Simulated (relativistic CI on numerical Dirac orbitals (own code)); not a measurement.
What each ingredient does to the levels of Fl CIV

Base calculation: Dirac-Coulomb-Breit CI, orbitals from a KLI potential per configuration, a model potential for QED, unscaled Slater integrals.

CI space (outside the closed core [Ne]): 3s, 3p, 3d, 4s, 4p, 4d, 4f, 5s, 5p, 5d, 5f, 5g, 6s, 6p, 6d. Levels of other configurations are missing.

The lowest level and the first level of each name with at least 55 % of one term (blank where a level has no safe partner in the second run):

| Level | Base (eV) | Shift (eV) |
| --- | --- | --- |
| 3s 2S_1/2 | 0.0 | 0.0 |
| 3p 2P°_1/2 | 303.3 | -92.1 |
| 3p 2P°_3/2 | 3717.9 | -3506.6 |
| 3d 2D_3/2 | 4036.0 | -3537.9 |
| 3d 2D_5/2 | 4644.3 | -4146.2 |
| 4s 2S_1/2 | 10047.0 | -2486.7 |
| 4p 2P°_1/2 | 10167.9 | -2517.7 |
| 4p 2P°_3/2 | 11555.3 | -3905.1 |
| 4d 2D_3/2 | 11675.2 | -3914.1 |
| 4d 2D_5/2 | 11938.4 | -4177.2 |
| 4f 2F°_5/2 | 11991.2 | -4161.9 |
| 4f 2F°_7/2 | 12107.1 | -4277.8 |
| 5s 2S_1/2 | 14404.8 | -3395.6 |
| 5p 2P°_1/2 | 14463.9 | -3408.7 |
| 5p 2P°_3/2 | 15154.3 | -4099.1 |
| 5d 2D_3/2 | 15212.7 | -4102.7 |
| 5d 2D_5/2 | 15348.2 | -4238.2 |
| 5f 2F°_5/2 | 15374.9 | -4231.8 |
| 5f 2F°_7/2 | 15434.7 | -4291.6 |
| 5g 2G_7/2 | 15438.0 | -4289.3 |
| 5g 2G_9/2 | 15472.9 | -4324.2 |
| 6s 2S_1/2 | 16668.3 | -3800.8 |

At this charge energies of transitions that change n are usually good to better than 1 %, and those within a shell (Δn = 0) to a few per cent.

Q: One thing was changed in a second run, which moved the levels as shown. Which?
A. P86 correlation estimate
B. non-relativistic limit
C. configuration mixing switched off
D. QED terms removed
E. Breit term removed

A: B. Non-relativistic limit. Without relativity the fine structure collapses and s electrons lose their extra binding.

Time and hardware: of two timed runs behind this, the shorter took 0.3 s of wall time and the longer 1.1 s, on one thread (processor not recorded).
